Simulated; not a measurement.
Reactions of C8H18O, SMILES `CC(C)(C)OC(C)(C)C`.

Gas-phase electronic energies from the program, PBE0-D4/def2-TZVP geometries. CBS: MP2 limit from def2 TZ/QZ plus the TZ coupled-cluster correction, frozen cores. This one scheme is used for every species. Functionals use def2-TZVPP. Triplets are unrestricted, without spin–orbit coupling. def2 core potentials past Kr. For In outer-core shells are correlated without core-valence functions, which leaves a few kJ/mol of doubt a bond. Each species was taken in one conformer, which may not be the lowest.

```
                                                                            reaction  CCSD/CBS(def2) (kJ/mol)  PBE0-D4 (kJ/mol)  CCSD(T)/CBS(def2) (kJ/mol)
                                             `CC(C)(C)OC(C)(C)C` → `CCC(C)OC(C)(C)C`                      -11               -13                          -9
                                       `CC(C)(C)OC(C)(C)C` → `CC(C)(C)O` + `C=C(C)C`                       40                52                          46
                                               `CC(C)(C)OC(C)(C)C` → `CCCCOC(C)(C)C`                       -3                -5                           1
                                      `CC(C)(C)OC(C)(C)C` → `CC[C@H](C)O[C@@H](C)CC`                       -9               -12                          -4
                                             `CC(C)(C)OC(C)(C)C` → `CC(C)COC(C)(C)C`                       -9               -10                          -6
`CC(C)(C)OC(C)(C)C` + `[NH2][In]([F])[F]` → `CC(C)(C)[NH][In]([F])[F]` + `CC(C)(C)O`                      -37               -33                         -37
                          `CC(C)(C)OC(C)(C)C` → `CC(C)OC(C)(C)C` + `[CH2]` (triplet)                      413               420                         427
                                                 `CC(C)(C)OC(C)(C)C` → `CCCCC(CC)CO`                       -8               -10                          -3
```

Largest T1 diagnostic: 0.016, for `[NH2][In]([F])[F]`.

Wall times of runs on species here (3 to 27 atoms): PBE0-D4/def2-TZVPP single point (12 runs), 0.5 to 8.5 s each on 2 to 5 threads, plus one NVIDIA H100 GPU for 8 of the runs; PBE0-D4/def2-TZVP relaxation (12 runs), 2.4 to 39 s each on 2 to 5 threads, plus one NVIDIA H100 GPU for 8 of the runs; CCSD(T)/def2-TZVPP single point (12 runs), 1 s to 17 min each on 2 to 5 threads, plus one NVIDIA H100 GPU for 8 of the runs; PBE0-D4/def2-TZVP vibrational analysis (3 runs), 1.9 to 95 s each on 2 to 4 threads. They ran on AMD EPYC 7R13 or Arm Neoverse V1 (where recorded). Some hosts and some GPUs were shared, so the times are rough. The program was a development build.
